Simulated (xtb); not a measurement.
xtb input (GFN2-xTB):

```bash
xtb mol.xyz --gfn 2 --sp --chrg 0 --uhf 2
```
mol.xyz:
```
2

In    -0.00000000    -0.00000000    -0.61884241
Cl     0.00000000     0.00000000     1.78372224
```

End of the output:

```
         :::::::::::::::::::::::::::::::::::::::::::::::::::::
         ::                     SUMMARY                     ::
         :::::::::::::::::::::::::::::::::::::::::::::::::::::
         :: total energy              -5.638162203441 Eh    ::
         :: gradient norm              0.009103178406 Eh/a0 ::
         :: HOMO-LUMO gap              0.000000000000 eV    ::
         ::.................................................::
         :: SCC energy                -5.639279626657 Eh    ::
         :: -> isotropic ES            0.001548091540 Eh    ::
         :: -> anisotropic ES         -0.000027735161 Eh    ::
         :: -> anisotropic XC          0.000990769155 Eh    ::
         :: -> dispersion             -0.000877526349 Eh    ::
         :: repulsion energy           0.001117423216 Eh    ::
         :: add. restraining           0.000000000000 Eh    ::
         :: total charge               0.000000000003 e     ::
         :::::::::::::::::::::::::::::::::::::::::::::::::::::

           -------------------------------------------------
          |                Property Printout                |
           -------------------------------------------------

    * Orbital Energies and Occupations

         #    Occupation            Energy/Eh            Energy/eV
      -------------------------------------------------------------
         1        2.0000           -1.0850589             -29.5260
         2        2.0000           -0.5406564             -14.7120
         3        2.0000           -0.4708431             -12.8123
         4        2.0000           -0.4708431             -12.8123
         5        1.0000           -0.4454795             -12.1221
         6        0.5000           -0.1918859              -5.2215 (HOMO)
         7        0.5000           -0.1918859              -5.2215 (LUMO)
         8                         -0.1163107              -3.1650
         9                         -0.0600965              -1.6353
        10                         -0.0600965              -1.6353
        11                         -0.0194976              -0.5306
        12                         -0.0194976              -0.5306
Note: The following floating-point exceptions are signalling: IEEE_UNDERFLOW_FLAG IEEE_DENORMAL
normal termination of xtb
        13                         -0.0141048              -0.3838
        14                         -0.0141048              -0.3838
        15                         -0.0108451              -0.2951
        16                          0.0025412               0.0692
        17                          0.0025412               0.0692
        18                          0.5149368              14.0121
      -------------------------------------------------------------
                  HL-Gap            0.0000000 Eh            0.0000 eV
             Fermi-level           -0.3248589 Eh           -8.8399 eV

     #   Z          covCN         q      C6AA      α(0)
     1  49 In       0.780    -0.014   555.411    61.852
     2  17 Cl       0.780     0.014    98.630    15.192

 Mol. C6AA /au·bohr⁶  :       1075.093559
 Mol. C8AA /au·bohr⁸  :     119320.154251
 Mol. α(0) /au        :         77.043869

Wiberg/Mayer (AO) data.
largest (>0.10) Wiberg bond orders for each atom

 ---------------------------------------------------------------------------
     #   Z sym  total        # sym  WBO       # sym  WBO       # sym  WBO
 ---------------------------------------------------------------------------
     1  49 In   0.980 --     2 Cl   0.980
     2  17 Cl   0.980 --     1 In   0.980
 ---------------------------------------------------------------------------

Topologies differ in total number of bonds
Writing topology from bond orders to xtbtopo.mol

molecular dipole:
                 x           y           z       tot (Debye)
 q only:        0.000       0.000       0.064
   full:        0.000       0.000       0.022       0.056
molecular quadrupole (traceless):
                xx          xy          yy          xz          yz          zz
 q only:       -0.071       0.000      -0.071       0.000       0.000       0.141
  q+dip:       -0.344       0.000      -0.344       0.000       0.000       0.688
   full:       -0.486      -0.000      -0.486       0.000       0.000       0.971

           -------------------------------------------------
          | TOTAL ENERGY               -5.638162203441 Eh   |
          | GRADIENT NORM               0.009103178406 Eh/α |
          | HOMO-LUMO GAP               0.000000000000 eV   |
           -------------------------------------------------

------------------------------------------------------------------------
------------------------------------------------------------------------
 total:
 SCF:
```
